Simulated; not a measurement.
Dispersion coefficients C6 (hartree bohr^6) between ground-configuration atoms and ions, from the Casimir-Polder integral (3/pi) of alpha_A(iw) alpha_B(iw). Method: scalar-relativistic Kohn-Sham, LDA (Slater exchange, Perdew-Wang correlation), spin-polarised, spherical densities, finite nucleus; open shells are filled with parallel spins first (spin-orbit coupling, left out, can overturn this in heavy ions); Fermi nuclear charge, rms radius of each element as measured or else 0.836 A^(1/3) + 0.57 fm; computed with a radial shooting solver on a logarithmic mesh with Libxc functionals. Response by self-consistent Sternheimer equations with the Hartree and adiabatic LDA kernel, the relativistic mass of each level held fixed and spin-orbit coupling left out. For heavy and open-shell atoms this level of theory can miss by tens of per cent.

C6      P3+     La   Tl3+     Pt   Ga3+   Ag3+      O    Bh+
P3+   15.84
La    191.8   3265
Tl3+  19.75  198.2  31.65
Pt    75.14  985.0  92.37  363.8
Ga3+  5.922  57.31  10.16  27.74  3.351
Ag3+  15.30  153.6  24.48  71.55  7.839  18.94
O     16.71  190.2  22.63  78.76  6.909  17.54  18.14
Bh+   72.85  897.5  92.98  348.2  28.18  72.01  77.31  337.1

Static polarisabilities (bohr^3): P3+ ([Ne] 3s2) 6.412, La ([Xe] 5d1 6s2) 184.7, Tl3+ ([Xe] 4f14 5d10) 5.379, Pt ([Xe] 4f14 5d9 6s1) 37.72, Ga3+ ([Ar] 3d10) 1.491, Ag3+ ([Kr] 4d8) 4.164, O ([He] 2s2 2p4) 5.999, Bh+ ([Rn] 5f14 6d4 7s2) 31.20. The combination rule 2 Ca Cb / ((alpha_b/alpha_a) Ca + (alpha_a/alpha_b) Cb) gives 17.23 for Ag3+-O, against 17.54 from the integral.

Cost: 8 timed runs behind this took 0.24 to 2.2 s of wall time each (median 1.1 s), on one thread (processor not recorded).
